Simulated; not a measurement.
Born–Oppenheimer molecular dynamics of C2H7Al2Cl (12 atoms, charge 0, multiplicity 1). It starts from a relaxed structure.

The calculation used an electronic-structure code, UKS B3LYP-D4/STO-3G.

```yaml
ensemble: NVT, Langevin thermostat
time_step: 0.5 fs
steps_asked: 158
set_temperature: 300 K
friction: 0.001 /fs
seed: 733178
```

Frames 1 fs apart, positions in Å.

Velocities at 20 fs (Å/ps):

```
C -3.68 3.65 9.44
Al 2.02 0.06 -1.35
Al -0.27 -2.67 -1.75
C 2.15 -1.92 0.05
Cl -1.09 1.03 -0.21
H 2.53 -2.06 -10.92
H -36.82 -23.96 -5.64
H 16.06 7.08 -1.03
H 10.69 23.88 -6.09
H -26.88 -3.53 -0.60
H 8.02 1.45 -5.57
H -1.95 4.96 7.29
```

```xyz
12
Properties=species:S:1:pos:R:3 time_fs=20 energy_less_start_eV=0.117 T=203
C -1.672 0.250 0.901
Al 0.073 0.049 0.147
Al 1.814 1.613 -0.057
C 0.417 -1.693 -0.585
Cl -0.286 -0.819 -2.157
H -2.050 1.279 0.822
H -1.665 -0.024 1.975
H -2.420 -0.409 0.453
H 1.552 2.999 0.546
H 3.243 1.494 -0.562
H 1.460 -1.983 -0.827
H -0.182 -2.590 -0.383
12
Properties=species:S:1:pos:R:3 time_fs=21 energy_less_start_eV=0.140 T=186
C -1.676 0.254 0.910
Al 0.075 0.049 0.145
Al 1.814 1.611 -0.058
C 0.420 -1.695 -0.585
Cl -0.287 -0.818 -2.158
H -2.047 1.278 0.812
H -1.702 -0.047 1.968
H -2.405 -0.404 0.450
H 1.563 3.021 0.538
H 3.216 1.489 -0.562
H 1.466 -1.981 -0.834
H -0.186 -2.586 -0.377
12
Properties=species:S:1:pos:R:3 time_fs=22 energy_less_start_eV=0.180 T=163
C -1.679 0.257 0.920
Al 0.077 0.049 0.144
Al 1.814 1.609 -0.059
C 0.423 -1.696 -0.584
Cl -0.288 -0.817 -2.158
H -2.047 1.276 0.804
H -1.737 -0.066 1.963
H -2.393 -0.401 0.444
H 1.577 3.037 0.526
H 3.191 1.480 -0.564
H 1.467 -1.981 -0.842
H -0.192 -2.584 -0.373
12
Properties=species:S:1:pos:R:3 time_fs=23 energy_less_start_eV=0.206 T=148
C -1.682 0.260 0.930
Al 0.079 0.050 0.143
Al 1.813 1.608 -0.061
C 0.426 -1.698 -0.584
Cl -0.289 -0.816 -2.158
H -2.050 1.277 0.800
H -1.770 -0.080 1.962
H -2.385 -0.401 0.431
H 1.593 3.045 0.511
H 3.173 1.468 -0.569
H 1.463 -1.983 -0.851
H -0.201 -2.583 -0.373
12
Properties=species:S:1:pos:R:3 time_fs=24 energy_less_start_eV=0.204 T=150
C -1.685 0.263 0.939
Al 0.081 0.050 0.141
Al 1.812 1.607 -0.061
C 0.429 -1.699 -0.584
Cl -0.290 -0.816 -2.159
H -2.055 1.280 0.801
H -1.799 -0.089 1.967
H -2.378 -0.402 0.412
H 1.610 3.044 0.492
H 3.165 1.451 -0.579
H 1.457 -1.986 -0.861
H -0.209 -2.583 -0.377
12
Properties=species:S:1:pos:R:3 time_fs=25 energy_less_start_eV=0.182 T=162
C -1.687 0.264 0.948
Al 0.083 0.050 0.140
Al 1.811 1.608 -0.062
C 0.432 -1.700 -0.583
Cl -0.291 -0.815 -2.159
H -2.061 1.283 0.805
H -1.825 -0.094 1.977
H -2.373 -0.402 0.389
H 1.627 3.037 0.471
H 3.166 1.427 -0.593
H 1.450 -1.993 -0.871
H -0.216 -2.583 -0.383
12
Properties=species:S:1:pos:R:3 time_fs=26 energy_less_start_eV=0.163 T=173
C -1.688 0.265 0.955
Al 0.084 0.050 0.139
Al 1.809 1.609 -0.062
C 0.435 -1.700 -0.583
Cl -0.292 -0.814 -2.159
H -2.069 1.287 0.814
H -1.848 -0.092 1.989
H -2.367 -0.399 0.366
H 1.643 3.025 0.447
H 3.175 1.400 -0.610
H 1.444 -2.002 -0.883
H -0.221 -2.580 -0.393
12
Properties=species:S:1:pos:R:3 time_fs=27 energy_less_start_eV=0.160 T=172
C -1.690 0.265 0.961
Al 0.086 0.051 0.138
Al 1.807 1.610 -0.062
C 0.437 -1.701 -0.582
Cl -0.293 -0.813 -2.160
H -2.076 1.290 0.827
H -1.866 -0.086 2.002
H -2.360 -0.391 0.344
H 1.659 3.013 0.424
H 3.188 1.369 -0.630
H 1.441 -2.013 -0.897
H -0.224 -2.576 -0.405
12
Properties=species:S:1:pos:R:3 time_fs=28 energy_less_start_eV=0.176 T=161
C -1.692 0.263 0.967
Al 0.087 0.051 0.137
Al 1.806 1.611 -0.062
C 0.439 -1.701 -0.581
Cl -0.295 -0.813 -2.160
H -2.083 1.291 0.843
H -1.879 -0.073 2.010
H -2.350 -0.378 0.327
H 1.672 3.005 0.401
H 3.200 1.336 -0.651
H 1.441 -2.026 -0.911
H -0.224 -2.572 -0.418
12
Properties=species:S:1:pos:R:3 time_fs=29 energy_less_start_eV=0.203 T=145
C -1.693 0.261 0.971
Al 0.088 0.052 0.137
Al 1.804 1.613 -0.063
C 0.440 -1.702 -0.581
Cl -0.296 -0.812 -2.160
H -2.087 1.289 0.863
H -1.886 -0.058 2.015
H -2.340 -0.362 0.314
H 1.683 3.005 0.381
H 3.206 1.302 -0.670
H 1.441 -2.040 -0.926
H -0.224 -2.567 -0.431
12
Properties=species:S:1:pos:R:3 time_fs=30 energy_less_start_eV=0.227 T=136
C -1.695 0.259 0.975
Al 0.089 0.052 0.137
Al 1.803 1.614 -0.064
C 0.442 -1.702 -0.580
Cl -0.297 -0.812 -2.160
H -2.088 1.286 0.886
H -1.890 -0.041 2.016
H -2.330 -0.344 0.306
H 1.692 3.014 0.363
H 3.204 1.268 -0.686
H 1.437 -2.053 -0.939
H -0.224 -2.564 -0.444
12
Properties=species:S:1:pos:R:3 time_fs=31 energy_less_start_eV=0.243 T=126
C -1.697 0.257 0.978
Al 0.090 0.053 0.137
Al 1.803 1.615 -0.065
C 0.443 -1.702 -0.580
Cl -0.298 -0.812 -2.160
H -2.086 1.282 0.908
H -1.890 -0.027 2.015
H -2.323 -0.328 0.301
H 1.700 3.030 0.349
H 3.192 1.235 -0.697
H 1.430 -2.064 -0.951
H -0.225 -2.566 -0.457
```

Of the whole run (79 fs, mean temperature of the second half 158 K): The mean temperature of the second half is 47 % below the set value. A run of 0.079 ps of so small a system gives no equilibrium averages. Limits of this set-up: minimal basis.

Run time: 10 min on 1 thread of Arm Neoverse V2, on a shared host, peak memory 0.16 GiB.
